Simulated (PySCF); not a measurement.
Job file and geometry (Å, from GFN2-xTB) of an NMR shielding run on `CC#[C][GeH2][O][SiH3]`, C3H8GeOSi, GIAO PBE0/pcSseg-1 NMR shielding, non-relativistic, gas phase in PySCF 2.14.0, density-fitted response routines; density fitting, a coarse starting grid and PySCF grid level 2 are the driver's defaults:

```
$ OMP_NUM_THREADS=1 python probes_run.py task.json out

{"job": {"kind": "nmr", "xc": "PBE0", "basis": "pcSseg-1"}, "charge": 0, "multiplicity": 1}
C     -3.050986     0.038452     0.968844
C     -1.903782     0.408118     0.171695
C     -0.957938     0.721824    -0.508884
Ge     0.597889     1.166987    -1.494459
O      1.980766     0.862066    -0.483768
Si     2.808865    -0.216140     0.398938
H     -3.321913    -0.998034     0.770353
H     -2.816170     0.148790     2.026974
H     -3.897728     0.678974     0.724438
H      0.706516     2.635868    -1.782836
H      0.728418     0.304644    -2.722550
H      3.581522    -1.059886    -0.516222
H      1.892370    -1.043600     1.187801
H      3.651493     0.631490     1.237512
```

Task: What does the program print?

Result: 
```
coarse grid: 54328 points
cycle   1  E = -2559.7930851978  dE = -3.923e-02  |g| = 1.215e+00  |ddm| = 4.019e+00
cycle   2  E = -2559.4861430670  dE =  3.069e-01  |g| = 1.734e+00  |ddm| = 2.095e+00
cycle   3  E = -2559.9545838833  dE = -4.684e-01  |g| = 3.096e-01  |ddm| = 1.540e+00
cycle   4  E = -2559.9712464934  dE = -1.666e-02  |g| = 7.742e-02  |ddm| = 2.638e-01
cycle   5  E = -2559.9719124319  dE = -6.659e-04  |g| = 2.092e-02  |ddm| = 6.496e-02
cycle   6  E = -2559.9719790567  dE = -6.662e-05  |g| = 1.181e-02  |ddm| = 2.078e-02
cycle   7  E = -2559.9720122587  dE = -3.320e-05  |g| = 1.984e-03  |ddm| = 9.349e-03
cycle   8  E = -2559.9720131857  dE = -9.270e-07  |g| = 3.406e-04  |ddm| = 1.634e-03
final grid: 112776 points
cycle   9  E = -2559.9720568415  dE = -1.680e-08  |g| = 4.049e-04  |ddm| = 1.874e-03
cycle  10  E = -2559.9720567875  dE =  5.400e-08  |g| = 6.178e-04  |ddm| = 6.550e-04
cycle  11  E = -2559.9720568752  dE = -8.769e-08  |g| = 1.614e-04  |ddm| = 4.716e-04
cycle  12  E = -2559.9720568815  dE = -6.340e-09  |g| = 1.391e-05  |ddm| = 1.151e-04
cycle  13  E = -2559.9720568815  dE = -3.956e-11  |g| = 5.335e-06  |ddm| = 1.300e-05
converged SCF energy = -2559.9720568815

GIAO shielding tensors (ppm)
atom      isotropic    diamagn.    paramagn.     s11        s22        s33       span
  0 C      181.109     251.918     -70.809    172.510    173.046    197.772     25.262
  1 C       73.036     271.767    -198.731    -24.409    -20.392    263.910    288.319
  2 C      104.370     270.399    -166.029     15.231     25.362    272.516    257.285
  3 Ge    1416.485    2755.652   -1339.168   1327.716   1355.695   1566.044    238.328
  4 O      340.677     403.615     -62.938    249.241    360.159    412.631    163.390
  5 Si     390.082     880.498    -490.416    345.943    356.169    468.134    122.191
  6 H       29.618      29.557       0.061     24.571     27.945     36.337     11.766
  7 H       29.577      30.190      -0.612     24.515     28.060     36.156     11.641
  8 H       29.630      25.688       3.942     24.576     27.764     36.550     11.974
  9 H       26.536      27.752      -1.216     19.667     21.768     38.173     18.506
 10 H       26.474      28.728      -2.254     19.947     21.744     37.732     17.785
 11 H       26.595      29.440      -2.845     23.079     24.673     32.033      8.953
 12 H       26.499      32.047      -5.548     22.687     25.898     30.912      8.224
 13 H       26.557      29.348      -2.791     22.852     24.627     32.191      9.340
```

Relativistic effects, spin–orbit coupling among them, are left out; they matter for Ge and for the light atoms bonded to it.

Size and cost of the density-fitted run: 173 basis functions, 31 s wall time on 1 thread of an Arm Neoverse V1, shared host; peak memory 0.74 GiB.
